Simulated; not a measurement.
Species: Cm XXX. Configuration: [Kr] 4d10 4f14 5s2 5p5.

All-electron calculation, scalar-relativistic Kohn-Sham, exchange-only LDA, spin-polarised, spherical densities, point nucleus; open shells are filled with parallel spins first (spin-orbit coupling, left out, can overturn this in heavy ions). Program: a radial shooting solver on a logarithmic mesh with Libxc functionals.

Energy parts (eV):
part                   energy
total              -839467.43
kinetic            1010293.68
electron-nucleus  -2090898.27
Hartree             253491.97
exchange            -12354.81

Orbitals (lengths in bohr, moments of r in powers of bohr):
| orbital | occ. | eigenvalue (eV) | <1/r> |
|---|---|---|---|
| 1s up | 1 | -129706.3 | 133.3 |
| 1s down | 1 | -129705.9 | 133.3 |
| 2s up | 1 | -25315.59 | 31.41 |
| 2s down | 1 | -25315.35 | 31.41 |
| 2p up | 3 | -20832.75 | 25.51 |
| 2p down | 3 | -20832.44 | 25.51 |
| 3s up | 1 | -7069.786 | 11.53 |
| 3s down | 1 | -7069.526 | 11.53 |
| 3p up | 3 | -5838.398 | 9.889 |
| 3p down | 3 | -5838.119 | 9.889 |
| 3d up | 5 | -4847.858 | 9.131 |
| 3d down | 5 | -4847.592 | 9.131 |
| 4s up | 1 | -2412.759 | 5.076 |
| 4s down | 1 | -2412.335 | 5.076 |
| 4p up | 3 | -2008.128 | 4.417 |
| 4p down | 3 | -2007.653 | 4.417 |
| 4d up | 5 | -1629.233 | 4.005 |
| 4d down | 5 | -1628.701 | 4.006 |
| 4f up | 7 | -1238.707 | 3.687 |
| 4f down | 7 | -1238.164 | 3.689 |
| 5s up | 1 | -1091.004 | 2.479 |
| 5s down | 1 | -1088.883 | 2.482 |
| 5p up | 3 | -946.6723 | 2.201 |
| 5p down | 2 | -944.4005 | 2.202 |

The highest occupied level is 5p down at -944.40 eV. Summed over all electrons, <r^2> = 7.179 bohr^2, which gives a Langevin (diamagnetic) susceptibility term of -5.69 x 10^-6 cm^3/mol.

Cost: the calculation behind this took 0.35 s of wall time on one thread (processor not recorded).
